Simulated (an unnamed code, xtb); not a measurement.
One start, two levels: WH3F3, start shape: octahedral, trans F/F, F/H, H/H.

```xyz
7

W      0.0019    -0.0263     0.0241
F      0.6518     1.3514     1.4742
F     -0.6480    -1.4039    -1.4260
F     -0.1091     1.5209    -1.3961
H     -1.7581     0.2931     0.5095
H      0.0997    -1.3897     1.2756
H      1.7619    -0.3456    -0.4613
```
Charge 0, spin multiplicity 1.

With GFN2-xTB in xtb the first stationary point (minimum) lies 14.8 kcal/mol below the start; the intended bonds are there, in a shape that is octahedral, trans F/F, F/H, H/H; point group C2v.

Question: What does PBE0/def2-TZVP with def2 ECPs, restricted (unnamed code) give from the same start?

Answer: The same connectivity: the first stationary point (first-order saddle, 100i cm⁻¹; C2v, six-coordinate with largest angles of 180° and 177°, trans F/F, F/H, probably held by the symmetry of the start) lies 127.4 kcal/mol below the start; after following the imaginary mode down by a further 0.59 kcal/mol, the intended bonds are there, in a shape that is six-coordinate with largest angles of 165° and 162°, trans F/F, F/H; point group Cs.
Bond lengths (Å): W1–F2 1.820, W1–F3 1.820, W1–F4 1.910, W1–H5 1.697, W1–H6 1.722, W1–H7 1.666; angles (°): F2–W1–F3 161.7, F2–W1–F4 91.0, F2–W1–H5 84.1, F2–W1–H6 91.3, F2–W1–H7 98.7, F3–W1–F4 91.0, F3–W1–H5 84.1, F3–W1–H6 91.3, F3–W1–H7 98.7, F4–W1–H5 146.7, F4–W1–H6 165.1, F4–W1–H7 100.6, H5–W1–H6 48.3, H5–W1–H7 112.7 (the first ones only). Spin–orbit coupling is left out, which matters for heavy atoms. Bonds are judged by distance (1.2 times the sum of covalent radii, 1.32 for bridging hydrogen, 1.5 where pieces are held stiffly; atoms across a flat four-ring of two O, N, S or halogen bridges, and doubly bridged s-block atoms, are not joined).
